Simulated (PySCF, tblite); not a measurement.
Isomers of C4H7F2Si (doublet state). Calculated harmonic vibrations of the isolated species, GFN2-xTB (tblite), most abundant isotopes, no scaling. This tight-binding method is rough: wavenumbers can miss measured ones by several per cent, in bad cases by 10 to 20. Modes of hydrogen on silicon can be 10 to 20 % off. One conformer each. Open shells enter through the occupations alone, without spin polarisation, and single modes of such species can be off by tens of per cent.

Electronic energies: B3LYP/pcH-1 single points on the GFN2-xTB geometries (PySCF, gas phase).

```json
{"SMILES": "[H]/[C]=C(\\[SiH3])CC(F)F", "electronic energy, lowest = 0 (kJ/mol)": "89.7"}
{"SMILES": "C=C([SiH3])[CH]C(F)F", "electronic energy, lowest = 0 (kJ/mol)": "0.0"}
{"SMILES": "C=C([SiH2])CC(F)F", "electronic energy, lowest = 0 (kJ/mol)": "12.3"}
{"SMILES": "C=C([SiH3])C[C](F)F", "electronic energy, lowest = 0 (kJ/mol)": "54.8"}
```

**Question.** How do GFN2-xTB zero-point energies change the relative energies?

**Answer.** 
```json
{"SMILES": "C=C([SiH3])[CH]C(F)F", "ZPE (kJ/mol)": "238.4", "of it from modes above 1550 cm⁻¹": "113.3", "electronic (kJ/mol)": "0.0", "with ZPE, lowest = 0 (kJ/mol)": "0.0", "lowest mode (cm⁻¹)": "27", "rings": "0"}
{"SMILES": "C=C([SiH2])CC(F)F", "ZPE (kJ/mol)": "250.8", "of it from modes above 1550 cm⁻¹": "128.4", "electronic (kJ/mol)": "12.3", "with ZPE, lowest = 0 (kJ/mol)": "24.7", "lowest mode (cm⁻¹)": "43", "rings": "0"}
{"SMILES": "C=C([SiH3])C[C](F)F", "ZPE (kJ/mol)": "241.7", "of it from modes above 1550 cm⁻¹": "123.4", "electronic (kJ/mol)": "54.8", "with ZPE, lowest = 0 (kJ/mol)": "58.1", "lowest mode (cm⁻¹)": "28", "rings": "0"}
{"SMILES": "[H]/[C]=C(\\[SiH3])CC(F)F", "ZPE (kJ/mol)": "240.8", "of it from modes above 1550 cm⁻¹": "123.5", "electronic (kJ/mol)": "89.7", "with ZPE, lowest = 0 (kJ/mol)": "92.0", "lowest mode (cm⁻¹)": "39", "rings": "0"}
```

The zero-point energies span 12.4 kJ/mol, from `C=C([SiH3])[CH]C(F)F` to `C=C([SiH2])CC(F)F`. The order is unchanged.

**Question.** And how do the electronic energies of GFN2-xTB itself compare?

**Answer.** `C=C([SiH3])[CH]C(F)F` 13.7; `C=C([SiH2])CC(F)F` 0.0; `C=C([SiH3])C[C](F)F` 58.0; `[H]/[C]=C(\[SiH3])CC(F)F` 92.8 kJ/mol, lowest = 0. Against the energies above, taken from the same isomer `C=C([SiH3])[CH]C(F)F`, the largest difference is 26.0 kJ/mol.

**Question.** What do entropy and thermal enthalpy add at 298.15 K and 1 bar (rigid rotor, harmonic oscillator, one conformer each)?

**Answer.** 
```tsv
SMILES	point group	symmetry number	S (J/(mol K))	H − H(0) (kJ/mol)	ZPE + H − H(0) − TS (kJ/mol)
C=C([SiH3])[CH]C(F)F	C1	1	399.8	26.49	145.7
C=C([SiH2])CC(F)F	C1	1	400.5	26.57	158.0
C=C([SiH3])C[C](F)F	C1	1	407.0	26.74	147.1
[H]/[C]=C(\[SiH3])CC(F)F	C1	1	404.6	26.73	146.9
```

S holds R ln(2S + 1) for the spin.

Wall times with 14 atoms in the input: PySCF (4 runs), 36 to 78 s each. They ran on one thread of various AMD EPYC and Arm Neoverse processors. The times give a sense of scale. The hosts were shared, so the times are rough.
